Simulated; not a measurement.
`C[SiH](F)[SiH2]F` + NH₃ → `C[SiH](F)[SiH2]N` + H–F at 600 K and 1 bar (ligand exchange at the Si–F bond).

Program: an electronic-structure code. Geometries: PBE0-D4/def2-TZVP. ΔE: electronic, gas phase. CCSD(T)/CBS is the MP2 limit (def2-TZVPP, def2-QZVPP) plus CCSD(T) − MP2 in def2-TZVPP, frozen cores. This one scheme is used for every species. One conformer a species, not always the lowest.

| species | CCSD(T)/CBS energy (Eh) | H − E (kJ/mol) | S (J/(mol·K)) |
| --- | --- | --- | --- |
| `C[SiH](F)[SiH2]F` | -819.53717 | 248.9 | 476.3 |
| NH₃ | -56.50880 | 112.4 | 219.5 |
| `C[SiH](F)[SiH2]N` | -775.61955 | 318.8 | 503.9 |
| H–F | -100.39570 | 42.3 | 194.0 |

H − E and S are ideal-gas, rigid-rotor, harmonic terms from PBE0-D4/def2-TZVP, for one conformer and one mirror image of each species. 1 Eh = 2625.50 kJ/mol, R = 8.31446 J/(mol·K).

Task: By hand: ΔE, ΔH, ΔS and ΔG.

Result: ΔE = (-775.61955) + (-100.39570) − (-819.53717) − (-56.50880) = 0.03072 Eh = 80.7 kJ/mol. Δ(H − E) = 318.8 + 42.3 − 248.9 − 112.4 = -0.2, so ΔH = 80.5 kJ/mol. ΔS = 503.9 + 194.0 − 476.3 − 219.5 = 2.1 J/(mol·K). ΔG = 80.5 − 600 × (2.1)/1000 = 79.2 kJ/mol.

Task: By hand: the equilibrium constant, and the temperature at which ΔG would vanish if ΔH and ΔS stayed fixed.

Result: log₁₀ K = −ΔG/(RT ln 10) = -6.9. ΔG = 0 at ΔH/ΔS = 38333 K, far beyond where these terms or the molecules hold.

The number of gas molecules stays the same, so ΔS is small and ΔH decides. A doubt of 5 kJ/mol in ΔE shifts log₁₀ K by 0.4 here. Other conformers and mirror images would add mixing entropy, several J/(mol·K) or more a flexible species. Modes under 60 cm⁻¹, often nearly free rotors, make the harmonic entropy too high. These are equilibria of isolated gas molecules and say nothing of rates. Largest T1 diagnostic: 0.012 (customary marks: 0.02 for closed shells, 0.045 for open ones).

Wall-clock times of runs on species here (2 to 13 atoms): PBE0-D4/def2-TZVPP single point (4 runs), 0.15 to 3.8 s each on 2 to 4 threads; PBE0-D4/def2-TZVP relaxation (4 runs), 0.76 to 53 s each on 2 to 4 threads; MP2/def2-QZVPP single point (2 runs), 20 to 28 s each on 4 threads; CCSD(T)/def2-TZVPP single point (4 runs), 0.25 s to 4.4 min each on 2 to 4 threads. They ran on AMD EPYC 7R13 or Arm Neoverse V1 (where recorded). Some hosts were shared with other jobs. The program was a development build.
